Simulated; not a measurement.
Ionisation ladder of lutetium, from Lu66+ to Lu70+. Each ion is in the ground configuration listed by NIST, and IE = E(next ion) - E(this ion), with E = 0 for the bare nucleus. Calculated with a radial shooting solver on a logarithmic mesh with Libxc functionals: scalar-relativistic Kohn-Sham, PBE, spin-polarised, spherical densities, finite nucleus; open shells are filled with parallel spins first (spin-orbit coupling, left out, can overturn this in heavy ions); Fermi nuclear charge, rms radius 5.37 fm.

species  configuration  E (hartree)  IE, Delta-SCF (eV)  -e(HOMO) (eV)   HOMO  <r> HOMO (bohr)  IE, NIST (eV)    kind  error (eV)
Lu66+     [He] 2s2 2p1   -7289.0898             16259.8        16106.9  2p up           0.0692          17120  theory      -860.2
Lu67+         [He] 2s2   -6691.5515             17650.8        17529.9     2s           0.0783          17610  theory       +40.8
Lu68+         [He] 2s1   -6042.8962             17967.7        17844.6  2s up           0.0780        17928.1  theory       +39.6
Lu69+             [He]   -5382.5969               72561          72071     1s           0.0192        72322.9  theory      +237.8
Lu70+              1s1   -2716.0413               73907          73413  1s up           0.0191        73804.4  theory      +102.9

Reference values: NIST Atomic Spectra Database (exp. = measured, semi-emp. = semi-empirical, theory = theoretical value adopted there). The ionisation energy per charge of the ion left behind rises most, in proportion, at Lu69+ ([He]), from 260.40 to 1036.6 eV. Open shells are spherical and high-spin; term and fine-structure splittings are not resolved. Spin-orbit splitting is averaged out at the scalar-relativistic level.

Run times: 5 timed runs behind this took 0.05 to 0.11 s of wall time each (median 0.08 s), on one thread (processor not recorded).
